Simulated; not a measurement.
U3+, 89 electrons, occupied as [Rn] 5f3.

Calculated with a radial shooting solver on a logarithmic mesh with Libxc functionals: scalar-relativistic Kohn-Sham, BLYP, spin-polarised, spherical densities, finite nucleus; open shells are filled with parallel spins first (spin-orbit coupling, left out, can overturn this in heavy ions); Fermi nuclear charge, rms radius 5.8571 fm.

Energy parts (Ry):
| part | energy |
|---|---|
| total | -55922.6751 |
| kinetic | 65675.8972 |
| electron-nucleus | -141324.2487 |
| Hartree | 20670.2634 |
| exchange-correlation | -944.5870 |

Orbitals (lengths in bohr, moments of r in powers of bohr):
orbital  occ.  eigenvalue (Ry)      <r^2>
1s down     1        -8522.299  0.0002620
1s up       1        -8522.299  0.0002620
2s up       1        -1595.041   0.003913
2s down     1        -1595.041   0.003913
2p up       3        -1326.529   0.003496
2p down     3        -1326.529   0.003496
3s up       1        -403.9761    0.02506
3s down     1        -403.9567    0.02506
3p up       3        -329.3883    0.02685
3p down     3        -329.3681    0.02685
3d up       5        -264.4061    0.02236
3d down     5        -264.3905    0.02236
4s up       1        -104.1467     0.1157
4s down     1        -104.1336     0.1157
4p up       3        -79.76487     0.1351
4p down     3        -79.75394     0.1351
4d up       5        -55.14492     0.1475
4d down     5        -55.13306     0.1474
4f up       7        -29.04875     0.1473
4f down     7        -29.02986     0.1472
5s up       1        -24.44080     0.4980
5s down     1        -24.37478     0.4967
5p up       3        -16.91044     0.6342
5p down     3        -16.82181     0.6320
5d up       5         -8.96696     0.8878
5d down     5         -8.85418     0.8845
6s up       1         -5.21085      2.387
6s down     1         -5.08966      2.408
6p up       3         -3.37122      3.547
6p down     3         -3.27533      3.613
5f up       3         -1.92564      2.399
5f down     0         -1.80768      2.501

The highest occupied level is 5f up at -26.200 eV. The density falls to 0.001 e/bohr^3 at r = 3.61 bohr. The spin density at the nucleus is -9.76 e/bohr^3 (1s 0.02, 2s -0.71, 3s -5.88, 4s 5.76, 5s -26.90, 6s 17.94). For comparison, the ionisation energy in NIST's Atomic Spectra Database is 37 eV (measured). In exact Kohn-Sham theory the highest level is minus the ionisation energy, but local and semilocal functionals leave it too shallow, through self-interaction and a potential that decays too fast; potentials with the right tail come closer. Spin moment in Bohr magnetons: 3.

Cost: the run behind this took 0.36 s of wall time on one thread (processor not recorded).
